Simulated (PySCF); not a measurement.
CH4Sn (SMILES [CH3][SnH]), singlet, at a GFN2-xTB geometry (such geometries of metal compounds can be far from the true shape) (core potentials on Sn).

Input for PySCF:
```python
from pyscf import gto, scf, solvent

mol = gto.Mole()
mol.atom = '''
    Sn   -0.004436    0.255874    0.249254
    H    -0.170390    1.474631   -1.099845
    C     0.041163   -1.484653   -1.176161
    H     0.875613   -1.395495   -1.872182
    H    -0.870792   -1.522914   -1.772463
    H     0.140412   -2.441992   -0.661240
'''
mol.basis = 'def2-svp'
mol.ecp = {'Sn': 'def2-svp'}
mol.charge = 0
mol.spin = 0
mol.verbose = 4
mol.build()

mf = scf.RHF(mol)
mf = mf.PCM()
mf.with_solvent.method = 'IEF-PCM'
mf.with_solvent.eps = 4.7113
mf.with_solvent.vdw_scale = 1.1
mf.kernel()
mf.analyze()
```

### Question
Predict the HOMO energy from HF/def2-SVP, IEF-PCM(chloroform) (PySCF).

### Answer
-8.19 eV

### Question
What dipole moment does HF/def2-SVP, IEF-PCM(chloroform) give?

### Answer
0.82 D

### Question
Estimate the nuclear repulsion energy that HF/def2-SVP, IEF-PCM(chloroform) returns for this input.

### Answer
60.9091 Eh

### Question
What is the computed total energy (HF/def2-SVP, IEF-PCM(chloroform))?

### Answer
-253.4824 Eh

### Question
Give the number of basis functions at the level HF/def2-SVP, IEF-PCM(chloroform).

### Answer
60

### Question
What HOMO-LUMO gap does HF/def2-SVP, IEF-PCM(chloroform) give?

### Answer
8.75 eV

### Question
Roughly what does it cost on one core?

### Answer
roughly 12 core-seconds.
